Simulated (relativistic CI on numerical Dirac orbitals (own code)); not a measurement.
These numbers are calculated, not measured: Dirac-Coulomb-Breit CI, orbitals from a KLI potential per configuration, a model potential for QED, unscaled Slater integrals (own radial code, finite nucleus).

The strongest absorption lines from the ground level of an ion, among the configurations computed and to levels below about 532 eV (vacuum wavelength in Å, gf): 37.274 (0.0011), 46.427 (0.007), 56.502 (3.2), 70.969 (1.1).

(1) Which ion is it?
A. Cm XXXIII
B. Es XXXVI
C. Th XXVII
D. No XXXIX

Results:

(1) A. Cm XXXIII has 64 electrons and the ground level 4f¹⁴5s²5p² ³P0; the strongest line goes to 4f¹⁴5s²5p5d ³D°1. The pattern of lines fixes the number of electrons, and along that sequence the line energies rise steadily with the charge (about as its square where n changes within one kind of shell, about linearly where n is kept but much faster in heavy ions where fine structure, which grows about as Z⁴, sets the gap, and irregularly where shells cross), which fixes Z. Configurations outside the model, such as inner-shell arrays, can give stronger lines. At this charge energies of transitions that change n are usually good to better than 1 %, and those within a shell (Δn = 0) to a few per cent.

LS names give the leading component of a level, which can be under half, so a name can repeat, a term be missing and a line seem to break the LS rules.

The run behind this took 2.1 s on one thread (processor not recorded).
